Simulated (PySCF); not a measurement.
29Si chemical shifts

Computed data (PySCF 2.14.0 with density-fitted response routines): shielding tensors at PBE0/pcSseg-1 (GIAO), GFN2-xTB geometry. Fast rotation and ring inversion assumed for equivalent nuclei, no solvent, relativity neglected, single conformer.

Shieldings were converted by a linear fit to measured shifts: 29Si: δ = 279.94 − 0.822σ (rms 8.9 ppm, 72 shifts, 25.8 ppm with the 6 outliers that the fit left out vs TMS, solution or neat liquid). A few per cent of atoms miss by over 2 rms, more outside the fitted compound classes.

Problem. Give the 29Si shifts of `CN[Si@@H]1NC[C@@H](CF)N1`, `C=C[Si@@H](OC)C(=C)O[SiH3]`, `C#CC[Si@H](OC)O[SiH2]C`, `FCC=C=C[SiH](Cl)Cl`.

Solution. 
```json
{"compound": "CN[Si@@H]1NC[C@@H](CF)N1", "environment": "silicon bonded to 3 N, H, in a 5-membered ring", "δ (ppm)": "-27.3"}
{"compound": "[CH2:1]=[CH:2][Si@@H:3]([O:4][CH3:5])[C:6](=[CH2:7])[O:8][SiH3:9]", "environment": "Si3: silicon bonded to 2 C, O, H", "δ (ppm)": "-31.7"}
{"compound": "[CH2:1]=[CH:2][Si@@H:3]([O:4][CH3:5])[C:6](=[CH2:7])[O:8][SiH3:9]", "environment": "Si9: silicon bonded to O, 3 H", "δ (ppm)": "-45.0"}
{"compound": "[CH:1]#[C:2][CH2:3][Si@H:4]([O:5][CH3:6])[O:7][SiH2:8][CH3:9]", "environment": "Si8: silicon bonded to C, O, 2 H", "δ (ppm)": "-22.8"}
{"compound": "[CH:1]#[C:2][CH2:3][Si@H:4]([O:5][CH3:6])[O:7][SiH2:8][CH3:9]", "environment": "Si4: silicon bonded to C, 2 O, H", "δ (ppm)": "-36.8"}
{"compound": "FCC=C=C[SiH](Cl)Cl", "environment": "silicon bonded to C, 2 Cl, H", "δ (ppm)": "-5.3"}
```

Timing: 4 timed runs behind this (PBE0/pcSseg-1 NMR shielding; inputs of 13 to 21 atoms) took 43 to 53 s of wall time each, on one thread of Arm Neoverse N1 or Arm Neoverse V1. The hosts were shared with other jobs.
